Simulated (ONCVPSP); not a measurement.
**Pseudopotential generation for Ra (Z = 88): ONCV, LDA (Perdew-Wang 92), scalar-relativistic.**

radium, optimised norm-conserving Vanderbilt (ONCV), made with ONCVPSP 4.0.1 (LDA (Perdew-Wang 92), scalar-relativistic). Core [Xe] 4f14 5d10, reference 6s2 6p6 7s1.5 (charge +0.5). Waves: 6s+7s: rc 2.85 bohr, ncon 4, nbas 7, qcut 5.3 1/bohr, 2 projectors; 6p: rc 1.95 bohr, ncon 4, nbas 7, qcut 3.8 1/bohr, 1 projector; d scattering state at 0.1 Ha: rc 2.60 bohr, ncon 4, nbas 7, qcut 3.5 1/bohr, 2 projectors, debl 3.9 Ha; f scattering state at 0.26 Ha: rc 2.65 bohr, ncon 3, nbas 7, qcut 4.6 1/bohr, 2 projectors, debl 3.5 Ha. Local part: polynomial inside 1.85 bohr (lpopt 1, dvloc0 0 Ha). Core correction: Teter function, fcfact 5.25, rcfact 1.75.

In the d channel the program set the typed energies aside and used 0.050, 3.950 Ha.

All-electron outer shells of the reference configuration (LDA (PZ), scalar-relativistic, ld1.x):

| shell | level (eV) | outermost node (bohr) | outermost maximum (bohr) |
| --- | --- | --- | --- |
| 6s | -37.93 | 0.86 | 1.51 |
| 6p | -19.42 | 0.98 | 1.84 |
| 7s | -5.62 | 1.99 | 3.90 |

(1) Estimate the cutoffs (Ha) at which the residual kinetic energy of the hardest occupied pseudo-wave falls to 1 and 0.1 mHa per electron.

(2) What does a ghost test show?

(3) Which valence shell sets the plane-wave cutoff?

(4) Tests: 6s2 6p6 7s2; 6s2 6p6 7s1; 6s2 6p6 7s0; 6s2 6p6 7s0 7p1. Which has the largest error in its energy relative to the reference configuration, and how large is it?

## Answers

(1) 26 Ha and 36 Ha.

(2) No bound ghost flagged; GHOST(+) flagged for s at 71.2 eV.

(3) 6p: 26 Ha for 1 mHa per electron, against 8 Ha for 6s.

(4) 6s2 6p6 7s0 7p1, with +28 meV (all-electron minus pseudo) on +6.57 eV.

Time and hardware: the ONCVPSP run behind this needed 4.1 s of wall time on one thread (processor not recorded).
